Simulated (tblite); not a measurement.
C3H5F3O.
Atom-mapped SMILES: `[CH3:1][O:2][C@H:3]([F:4])[CH:5]([F:6])[F:7]` (hydrogens: H8, H9, H10 on C1; H11 on C3; H12 on C5)

The geometry is computed with GFN2-xTB (gas phase).

Q: Give the optimised bond lengths and angles.

A: 
| bond | length (Å) |
| --- | --- |
| C1–O2 | 1.420 |
| O2–C3 | 1.355 |
| C3–F4 | 1.390 |
| C3–C5 | 1.544 |
| C5–F6 | 1.353 |
| C5–F7 | 1.341 |
| C1–H8, C1–H9, C1–H10 | 1.091 |
| C3–H11 | 1.107 |
| C5–H12 | 1.101 |

Bonds in one row agree within 0.01 Å and their mean is given. A selection of angles:
| angle | degrees |
| --- | --- |
| O2–C1–H8 | 110.9 |
| O2–C1–H10 | 105.7 |
| H8–C1–H9 | 109.7 |
| C1–O2–C3 | 114.6 |
| O2–C3–F4 | 110.7 |
| O2–C3–C5 | 110.6 |
| O2–C3–H11 | 113.9 |
| F4–C3–C5 | 107.4 |
| F4–C3–H11 | 104.7 |
| C5–C3–H11 | 109.2 |
| C3–C5–F6 | 109.5 |
| C3–C5–F7 | 112.1 |
| C3–C5–H12 | 111.1 |
| F6–C5–F7 | 106.7 |
| F6–C5–H12 | 108.4 |
| F7–C5–H12 | 108.9 |

Dihedral angles: C1–O2–C3–F4 -70° (synclinal); O2–C3–C5–F6 -107° (anticlinal).

Of the pairs four or more bonds apart, F4···H8 is among the closest relative to their van der Waals radii: 2.58 Å, 97 % of the sum of Bondi's values. The 2 C–O bonds span 1.355 Å (O2–C3, drawn single) to 1.420 Å (C1–O2, drawn single), a spread of 0.065 Å. The 3 C–F bonds span 1.341 Å (C5–F7, drawn single) to 1.390 Å (C3–F4, drawn single), a spread of 0.049 Å.

Point group: C1 (no symmetry element, even within 0.4 Å). GFN2-xTB frequencies show an imaginary mode (26i cm⁻¹), so the point is no minimum at that level. 2 starts were optimised and ended at 0.00 and 0.70 kcal/mol (GFN2-xTB); the lowest of these is shown.

Hardware: Intel Xeon Platinum 8488C, one thread, shared host. Cost: 0.2 s. These figures are those of the optimisation.
